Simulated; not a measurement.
## What each rung costs, and what it gives

Saddle point of CH₆ClFSi, closed shell (CH₅ClSi ([CH3][SiH2][Cl]) + HF → CH₅FSi ([CH3][SiH2][F]) + HCl; bonds formed: Si1–F7, Cl2–H6; bonds broken: Si1–Cl2, H6–F7), PBE0-D4/def2-TZVP structure:

```xyz
10
angstrom
Si -0.5100 0.1132 -0.5294
Cl 1.7380 0.6775 -1.3017
H -0.6511 -0.5224 -1.8601
H -1.8787 0.6291 -0.2561
C 0.0322 -0.9887 0.8554
H 0.9080 1.7995 -0.3991
F -0.0265 1.9249 0.0534
H -0.8074 -1.6271 1.1458
H 0.8778 -1.6117 0.5657
H 0.3177 -0.3944 1.7261
```

Barriers are electronic and count from the start structure reached by relaxing down the imaginary mode.

Basis: as named in each row; cores frozen in the correlated methods. B3LYP uses VWN-RPA correlation. Extrapolation: Hartree–Fock as exp(−7.88 √X), correlation as X^−2.97.

Times are rough, for one single point on 4 threads of a shared host (AMD EPYC).

The estimate by CCSD(T) at an estimated basis limit (MP2 extrapolated from triple and quadruple zeta, plus CCSD(T) − MP2 in triple zeta) is 133.5 kJ/mol.

```json
{"method": "HF", "basis": "STO-3G", "time (s)": "under 1", "barrier (kJ/mol)": "143.3", "method less estimate": "9.9"}
{"method": "PBE-D4", "basis": "STO-3G", "time (s)": "under 1", "barrier (kJ/mol)": "-40.3", "method less estimate": "-173.7"}
{"method": "SPW92", "basis": "def2-SVP", "time (s)": "1", "barrier (kJ/mol)": "61.1", "method less estimate": "-72.4"}
{"method": "PBE-D4", "basis": "def2-SVP", "time (s)": "2", "barrier (kJ/mol)": "88.0", "method less estimate": "-45.5"}
{"method": "B3LYP-D4", "basis": "6-31G", "time (s)": "2", "barrier (kJ/mol)": "95.1", "method less estimate": "-38.3"}
{"method": "PBE0-D4", "basis": "def2-SVP", "time (s)": "2", "barrier (kJ/mol)": "108.0", "method less estimate": "-25.5"}
{"method": "SPW92", "basis": "def2-TZVPP", "time (s)": "3", "barrier (kJ/mol)": "80.1", "method less estimate": "-53.4"}
{"method": "PBE-D4", "basis": "def2-TZVPP", "time (s)": "4", "barrier (kJ/mol)": "106.4", "method less estimate": "-27.1"}
{"method": "BLYP-D4", "basis": "def2-TZVPP", "time (s)": "4", "barrier (kJ/mol)": "115.2", "method less estimate": "-18.3"}
{"method": "BHLYP-D4", "basis": "def2-TZVPP", "time (s)": "5", "barrier (kJ/mol)": "141.4", "method less estimate": "8.0"}
{"method": "B3LYP-D4", "basis": "def2-TZVPP", "time (s)": "5", "barrier (kJ/mol)": "125.9", "method less estimate": "-7.5"}
{"method": "CCSD(T)", "basis": "def2-SVP", "time (s)": "6", "barrier (kJ/mol)": "139.7", "method less estimate": "6.2"}
{"method": "CAM-B3LYP-D4", "basis": "def2-TZVPP", "time (s)": "6", "barrier (kJ/mol)": "125.9", "method less estimate": "-7.5"}
{"method": "PBE0-D4", "basis": "def2-TZVPP", "time (s)": "6", "barrier (kJ/mol)": "121.5", "method less estimate": "-12.0"}
{"method": "wB97M-V", "basis": "def2-SVP", "time (s)": "7", "barrier (kJ/mol)": "106.4", "method less estimate": "-27.1"}
{"method": "r2SCAN-D4", "basis": "def2-TZVPP", "time (s)": "7", "barrier (kJ/mol)": "113.7", "method less estimate": "-19.8"}
{"method": "r2SCAN0-D4", "basis": "def2-TZVPP", "time (s)": "8", "barrier (kJ/mol)": "124.6", "method less estimate": "-8.9"}
{"method": "RPA on PBE", "basis": "def2-TZVPP", "time (s)": "8", "barrier (kJ/mol)": "132.0", "method less estimate": "-1.5"}
{"method": "B2PLYP", "basis": "def2-TZVPP", "time (s)": "10", "barrier (kJ/mol)": "130.8", "method less estimate": "-2.7"}
{"method": "PBE-QIDH", "basis": "def2-TZVPP", "time (s)": "11", "barrier (kJ/mol)": "131.4", "method less estimate": "-2.0"}
{"method": "B97M-V", "basis": "def2-TZVPP", "time (s)": "12", "barrier (kJ/mol)": "127.3", "method less estimate": "-6.2"}
{"method": "wB97X-V", "basis": "def2-TZVPP", "time (s)": "12", "barrier (kJ/mol)": "127.7", "method less estimate": "-5.8"}
{"method": "wB97M-V", "basis": "def2-TZVPP", "time (s)": "13", "barrier (kJ/mol)": "121.5", "method less estimate": "-11.9"}
{"method": "MP2", "basis": "def2-QZVPP", "time (s)": "34", "barrier (kJ/mol)": "130.8", "method less estimate": "-2.6"}
{"method": "CCSD(T)", "basis": "def2-TZVPP", "time (s)": "160", "barrier (kJ/mol)": "135.8", "method less estimate": "2.3"}
```

All methods are single points on the PBE0-D4 structures; a negative value means that the method puts the saddle structure below the start.

The T1 diagnostic stays at or below 0.011.

Labels in which every atom is bracketed show which atoms are joined, not bond orders.
